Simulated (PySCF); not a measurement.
Isomers of C7H10F3N, mass 165.077 u with the commonest isotopes. Theory: PBE0/pcSseg-1 in PySCF (dipole) on a GFN2-xTB geometry, gas phase. One conformer each, none proved a minimum here; rigid rotors.

Task: Order these by rotational constant B, largest first.
A. `[CH3:1][CH2:2][C@@:3]([F:4])([CH:5]([F:6])[F:7])[C@H:8]([CH3:9])[C:10]#[N:11]` with C1–C2–C3–F4 -59°, C2–C3–C5–F6 158°, C2–C3–C8–C9 -71°
B. `[CH2:1]=[N:2][C:3]([CH3:4])([CH3:5])[CH2:6][C:7]([F:8])=[C:9]([F:10])[F:11]` with C1–N2–C3–C4 -6°, N2–C3–C6–C7 -69°, C3–C6–C7–F8 -89°
C. `[F:1][C:2]([F:3])([F:4])[CH2:5][N:6]=[C:7]1[CH2:8][CH2:9][CH2:10][CH2:11]1` with C2–C5–N6–C7 95°, N6–C7–C8–C9 -174°, C7–C8–C9–C10 -29°, C8–C9–C10–C11 38°, C9–C10–C11–C7 -33°

Result: A (905.8 MHz), B (799.8 MHz), C (566.0 MHz).

Task: Order these by radius of gyration √(Σ m r²/M), smallest first.
A. `[F:1][C:2]([F:3])([F:4])[CH2:5][N:6]=[C:7]1[CH2:8][CH2:9][CH2:10][CH2:11]1` with C2–C5–N6–C7 95°, N6–C7–C8–C9 -174°, C7–C8–C9–C10 -29°, C8–C9–C10–C11 38°, C9–C10–C11–C7 -33°
B. `[CH2:1]=[N:2][C:3]([CH3:4])([CH3:5])[CH2:6][C:7]([F:8])=[C:9]([F:10])[F:11]` with C1–N2–C3–C4 -6°, N2–C3–C6–C7 -69°, C3–C6–C7–F8 -89°
C. `[CH3:1][CH2:2][C@@:3]([F:4])([CH:5]([F:6])[F:7])[C@H:8]([CH3:9])[C:10]#[N:11]` with C1–C2–C3–F4 -59°, C2–C3–C5–F6 158°, C2–C3–C8–C9 -71°

Result: C (2.136 Å), B (2.258 Å), A (2.483 Å).

Task: Order these by rotational constant C, smallest first.
A. `[CH3:1][CH2:2][C@@:3]([F:4])([CH:5]([F:6])[F:7])[C@H:8]([CH3:9])[C:10]#[N:11]` with C1–C2–C3–F4 -59°, C2–C3–C5–F6 158°, C2–C3–C8–C9 -71°
B. `[F:1][C:2]([F:3])([F:4])[CH2:5][N:6]=[C:7]1[CH2:8][CH2:9][CH2:10][CH2:11]1` with C2–C5–N6–C7 95°, N6–C7–C8–C9 -174°, C7–C8–C9–C10 -29°, C8–C9–C10–C11 38°, C9–C10–C11–C7 -33°
C. `[CH2:1]=[N:2][C:3]([CH3:4])([CH3:5])[CH2:6][C:7]([F:8])=[C:9]([F:10])[F:11]` with C1–N2–C3–C4 -6°, N2–C3–C6–C7 -69°, C3–C6–C7–F8 -89°

Result: B (531.7 MHz), C (683.0 MHz), A (819.3 MHz).

| SMILES | point group | Ia (u·Å²) | Ib (u·Å²) | Ic (u·Å²) | κ | μa (D) | μb (D) | μc (D) |
| --- | --- | --- | --- | --- | --- | --- | --- | --- |
| C=NC(C)(C)CC(F)=C(F)F | C1 | 311.19 | 631.91 | 739.95 | -0.75 | 1.90 | 0.40 | 0.42 |
| CC[C@@](F)(C(F)F)[C@H](C)C#N | C1 | 332.20 | 557.92 | 616.83 | -0.75 | 4.35 | 0.53 | 2.99 |
| FC(F)(F)CN=C1CCCC1 | C1 | 191.80 | 892.89 | 950.56 | -0.97 | 2.82 | 1.17 | 1.30 |

Cost: 3 timed runs behind this (PBE0/pcSseg-1 NMR shielding; inputs of 21 atoms) needed 44 to 55 s of wall time each, on one thread (processor not recorded).
